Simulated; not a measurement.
System: C4H14Si2, charge 0, multiplicity 1. 
Structure (B3LYP-D3(BJ)/def2-TZVP minimum search):
```xyz
20

C     -2.2937     0.8242    -0.7750
Si    -0.8019     0.0407     0.0566
C     -0.7062     0.6185     1.8411
C     -0.9671    -1.8294     0.0035
C      0.7578     0.5656    -0.8645
Si     2.3845    -0.0893    -0.2111
H     -2.2255     1.9146    -0.7622
H     -2.3757     0.5085    -1.8177
H     -3.2201     0.5429    -0.2683
H     -1.6233     0.3683     2.3796
H      0.1279     0.1532     2.3702
H     -0.5720     1.7013     1.8996
H     -0.1340    -2.3210     0.5099
H     -0.9909    -2.1953    -1.0258
H     -1.8901    -2.1513     0.4914
H      0.6614     0.2585    -1.9114
H      0.8065     1.6598    -0.8670
H      2.4026    -1.5726    -0.2371
H      3.5310     0.3946    -1.0204
H      2.6010     0.3452     1.1908
```
Charge 0, spin multiplicity 1.

Basis-set convergence of Hartree-Fock and MP2 correlation energies (hartree) with the program. Correlated levels leave the core frozen unless marked. Spin-orbit coupling is left out. Non-relativistic.

| basis | functions | E(HF) | E(corr, MP2) |
|---|---|---|---|
| cc-pV(D+d)Z | 172 | -737.54773 | -0.79263 |
| cc-pV(T+d)Z | 394 | ___ | ___ |

**Question.** Fill in the missing entries.

**Answer.** 
- cc-pV(T+d)Z, E(HF): -737.62449
- cc-pV(T+d)Z, E(corr, MP2): -0.97321
